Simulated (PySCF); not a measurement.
An unknown is described by computed data only.

Formula: CH7B3.

- Dipole: 0.53 D [CAM-B3LYP/def2-SVPD]
- 1H NMR: chemical shifts (computed TMS as zero) by class: 7.52 (1 H), 6.64 (6 H) ppm [GIAO HF/pcSseg-2]
- NMR, other nuclei: isotropic shieldings of nuclei other than C and H, by class: 50 (3 B) ppm [GIAO HF/pcSseg-2]
- 13C NMR: chemical shifts (computed TMS as zero) by class: 116.5 (1 C) ppm [GIAO HF/pcSseg-2]
- UV, first state: lowest singlet excitation: 5.60 eV (221 nm, f = 0.000) [TDDFT CAM-B3LYP/def2-SVPD]
- UV, strongest line: among the 10 lowest singlet transitions: S5/S6/S7 at 6.50 eV (191 nm, f = 0.079 summed over these states) [TDDFT CAM-B3LYP/def2-SVPD]
- Triplet: lowest triplet excitation (Tamm–Dancoff): 5.13 eV [TDA CAM-B3LYP/def2-SVPD]
- Polarisability: 56.2 au [CAM-B3LYP/def2-SVPD]
- Rotational structure: rotational constants A, B, C: 9.002, 8.974, 5.996 GHz [PBE0-D3(BJ)/def2-SVP]

The electronic properties come from PySCF, for the isolated species, density fitting. Levels stand in brackets. Geometry: PBE0-D3(BJ)/def2-SVP, one conformer, isolated molecule. Each NMR value is the plain mean over a class of atoms that symmetry, rotation or inversion makes alike.

Q: What is the compound? Reason from the data.

A: Numbering: `[BH2:1][CH:2]([BH2:3])[BH2:4]`. The one carbon: sp3 carbon bound to boron [C2] (116.5 ppm). Hydrogen classes from least to most shielded: 1 H on an sp3 carbon bound to boron, C2 (7.52 ppm), 6 H on 3 three-coordinate borons, B1/B3/B4 (6.64 ppm, a mean of values up to 1.4 ppm apart in this geometry). The other shieldings belong to: 50 ppm, three-coordinate boron [B1/B3/B4]. By its constants the optimised geometry is a nearly oblate symmetric top. Structure: `BC(B)B`. The assignments are read from this structure; whether some other isomer fits the data as well wasn't checked.

Wall time of the runs with 11 atoms in the input: HF/pcSseg-2 NMR shielding, 8.9 s; PBE0-D3(BJ)/def2-SVP geometry optimisation, 15 s; TDDFT CAM-B3LYP/def2-SVPD, 62 s. They ran on one thread of Arm Neoverse V2. This isn't a like-for-like benchmark. The hosts were shared with other jobs, which can slow a run.
